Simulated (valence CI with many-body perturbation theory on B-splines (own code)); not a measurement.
## E1 transitions of Cm LXXXIX

Method: configuration interaction combined with many-body perturbation theory (CI+MBPT): six valence electrons over a frozen Dirac-Fock core [He], radial functions for each j: 9 s, 9 p, 8 d, 6 f, 3 g, 1 h, with the one-electron correlation potential Σ1, the two-electron term Σ2, the three-electron term Σ3, Breit, model QED; selected CI, second order for the rest, scaled by the run's own slope (own B-spline code, finite nucleus).

No measured spectrum was set against this ion. As an estimate, large intervals hold to a few tenths of a per cent, small ones and those within an open d or f shell to about a per cent. Among the levels kept, up to 1800 cm⁻¹ of a level comes from second order outside the variational space, and about a tenth of that is noise between levels of different J, which matters for small intervals.

Lines 201 to 229 of 229 in falling wavelength, among levels below 20320 eV, chosen from the strongest by gf and those to the six lowest levels. Wavelengths and rates use the calculated energies. Electric multipoles are in the length gauge with retardation, E1 and E2 with the static RPA response of the core. Weak lines are less certain than strong ones. Lines between different terms over intervals too small for the method are left out, as are lines whose strength nearly cancels. The highest levels of a list are the least certain.

Levels are named by their leading jj configuration (3d3/2^4 stands for four electrons in 3d with j = 3/2), which in mixed levels can hold well under half, so a name can repeat and another be missing. Letters in brackets count levels of one name in rising energy.

```csv
λ vac (Å),Upper,Lower,A (s⁻¹),S (a.u.) with core polarisation,S without
0.8124,(2s 2p1/2^2 2p3/2^2 3p1/2) J=1 [a],(2s^2 2p1/2 2p3/2^3) J=2,1.31e+11,1.04e-07,1.04e-07
0.8122,(2s 2p1/2^2 2p3/2^2 3p1/2) J=1 [b],(2s^2 2p1/2 2p3/2^3) J=2,5.96e+10,4.73e-08,4.74e-08
0.8122,(2s 2p1/2^2 2p3/2^2 3p1/2) J=2 [b],(2s^2 2p1/2 2p3/2^3) J=2,7.47e+11,9.88e-07,9.87e-07
0.8115,(2s 2p1/2^2 2p3/2^2 3p1/2) J=1 [a],(2s^2 2p1/2 2p3/2^3) J=1,5.33e+10,4.22e-08,4.21e-08
0.8114,(2s 2p1/2^2 2p3/2^2 3p1/2) J=1 [b],(2s^2 2p1/2 2p3/2^3) J=1,2.33e+11,1.84e-07,1.84e-07
0.8114,(2s 2p1/2^2 2p3/2^2 3p1/2) J=2 [b],(2s^2 2p1/2 2p3/2^3) J=1,2.85e+11,3.75e-07,3.75e-07
0.8113,(2s 2p1/2^2 2p3/2^2 3p1/2) J=0,(2s^2 2p1/2 2p3/2^3) J=1,1.63e+12,4.30e-07,4.30e-07
0.7709,(2s^2 2p1/2^2 2p3/2 3d3/2) J=1,(2s^2 2p1/2^2 2p3/2^2) J=0,4.42e+14,3.00e-04,3.00e-04
0.7673,(2s^2 2p1/2^2 2p3/2 3d3/2) J=2,(2s^2 2p1/2^2 2p3/2^2) J=2,4.96e+14,5.53e-04,5.53e-04
0.7668,(2s^2 2p1/2^2 2p3/2 3d3/2) J=3,(2s^2 2p1/2^2 2p3/2^2) J=2,1.81e+14,2.82e-04,2.82e-04
0.7665,(2s^2 2p1/2^2 2p3/2 3d3/2) J=1,(2s^2 2p1/2^2 2p3/2^2) J=2,7.88e+14,5.26e-04,5.26e-04
0.7542,(2s^2 2p1/2^2 2p3/2 3d5/2) J=1,(2s^2 2p1/2^2 2p3/2^2) J=0,4.23e+15,2.69e-03,2.69e-03
0.7519,(2s^2 2p1/2^2 2p3/2 3d5/2) J=2,(2s^2 2p1/2^2 2p3/2^2) J=2,3.04e+15,3.19e-03,3.19e-03
0.7510,(2s^2 2p1/2^2 2p3/2 3d5/2) J=3,(2s^2 2p1/2^2 2p3/2^2) J=2,6.85e+15,1.00e-02,1.00e-02
0.7501,(2s^2 2p1/2^2 2p3/2 3d5/2) J=1,(2s^2 2p1/2^2 2p3/2^2) J=2,4.01e+14,2.51e-04,2.51e-04
0.6461,(2s^2 2p1/2 2p3/2^2 3s) J=1 [a],(2s^2 2p1/2^2 2p3/2^2) J=0,2.11e+11,8.41e-08,8.41e-08
0.6436,(2s^2 2p1/2 2p3/2^2 3s) J=2 [a],(2s^2 2p1/2^2 2p3/2^2) J=2,7.26e+13,4.78e-05,4.77e-05
0.6430,(2s^2 2p1/2 2p3/2^2 3s) J=1 [a],(2s^2 2p1/2^2 2p3/2^2) J=2,1.56e+14,6.12e-05,6.11e-05
0.6429,(2s^2 2p1/2 2p3/2^2 3s) J=1 [b],(2s^2 2p1/2^2 2p3/2^2) J=0,1.53e+14,6.01e-05,6.00e-05
0.6429,(2s^2 2p1/2 2p3/2^2 3s) J=3,(2s^2 2p1/2^2 2p3/2^2) J=2,1.50e+14,1.38e-04,1.38e-04
0.6424,(2s^2 2p1/2 2p3/2^2 3s) J=2 [b],(2s^2 2p1/2^2 2p3/2^2) J=2,8.09e+13,5.29e-05,5.28e-05
0.6399,(2s^2 2p1/2 2p3/2^2 3s) J=1 [b],(2s^2 2p1/2^2 2p3/2^2) J=2,2.41e+11,9.34e-08,9.34e-08
0.6198,(2s 2p1/2^2 2p3/2^2 3p1/2) J=3,(2s^2 2p1/2^2 2p3/2^2) J=2,1.61e+15,1.33e-03,1.33e-03
0.6198,(2s 2p1/2^2 2p3/2^2 3p1/2) J=2 [a],(2s^2 2p1/2^2 2p3/2^2) J=2,6.62e+14,3.89e-04,3.89e-04
0.6178,(2s 2p1/2^2 2p3/2^2 3p1/2) J=1 [a],(2s^2 2p1/2^2 2p3/2^2) J=0,1.62e+15,5.67e-04,5.66e-04
0.6178,(2s 2p1/2^2 2p3/2^2 3p1/2) J=1 [b],(2s^2 2p1/2^2 2p3/2^2) J=0,3.58e+12,1.25e-06,1.25e-06
0.6150,(2s 2p1/2^2 2p3/2^2 3p1/2) J=1 [a],(2s^2 2p1/2^2 2p3/2^2) J=2,2.62e+12,9.01e-07,9.01e-07
0.6150,(2s 2p1/2^2 2p3/2^2 3p1/2) J=1 [b],(2s^2 2p1/2^2 2p3/2^2) J=2,1.64e+15,5.66e-04,5.66e-04
0.6150,(2s 2p1/2^2 2p3/2^2 3p1/2) J=2 [b],(2s^2 2p1/2^2 2p3/2^2) J=2,9.72e+14,5.58e-04,5.57e-04
```

Cost: the calculation behind this took 5.5 min on one thread of Intel Xeon at 2.3 GHz. The host was shared, so the time is rough.
